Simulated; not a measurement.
Gas-phase electronic energies from the program, PBE0-D4/def2-TZVP geometries. CCSD(T)/CBS adds triple-zeta CCSD(T) − MP2 to the extrapolated MP2 energy (def2 sets, frozen cores). This one scheme is used for every species. DFT in def2-TZVPP. For Ge outer-core shells are correlated without core-valence functions, which leaves a few kJ/mol of doubt a bond. Scalar relativity is left out up to krypton. Each species was taken in one conformer, which may not be the lowest.

`[CH3][GeH2][SH]` + `C[SiH2]O` → `C[SiH2][O][GeH2][CH3]` + H₂S  (ligand exchange at a Ge–S bond)

**Question.** Is it downhill or uphill in electronic energy at CCSD(T)/CBS, and by how much? (Best estimate.)

**Answer.** Computed: Nearly level: ΔE = +0.02 eV.

**Question.** What do these levels give: PBE-D4, r2SCAN-D4, PBE0-D4, ωB97X-V, ωB97M-V, B2PLYP, PBE, r2SCAN, MP2/def2-TZVPP, HF/def2-QZVPP, MP2/def2-QZVPP, MP2/CBS(def2)? (Estimate.)

**Answer.** The program gave: PBE-D4 0.13, r2SCAN-D4 0.06, PBE0-D4 0.11, ωB97X-V 0.01, ωB97M-V 0.03, B2PLYP 0.03, PBE 0.16, r2SCAN 0.08, MP2/def2-TZVPP 0.01, HF/def2-QZVPP -0.07, MP2/def2-QZVPP 0.03, MP2/CBS(def2) 0.05 eV.

Largest T1 diagnostic among the species: 0.011.

In def2-TZVPP, CCSD(T) changes the Hartree–Fock value by +0.03 eV (the triples alone add +0.01 eV) and MP2 changes it by +0.07 eV. The D4 term adds −0.06 eV with B3LYP and −0.04 eV with PBE0; it sums over pairs of atoms, weighted by their polarisabilities, and B3LYP, whose exchange is more repulsive, gets the larger term.

B3LYP here is the variant with VWN-RPA as its local correlation; programs differ in this.

Wall-clock times of runs on species here (3 to 15 atoms): PBE0-D4/def2-TZVPP single point (4 runs), 0.25 to 6 s each on 2 threads, plus one NVIDIA H100 GPU for one of the runs; PBE0-D4/def2-TZVP vibrational analysis (3 runs), 2.9 s to 2.1 min each on 2 threads. The processor was AMD EPYC 7R13 (where recorded). Some hosts and some GPUs were shared, so the times are rough. The program was a development build.
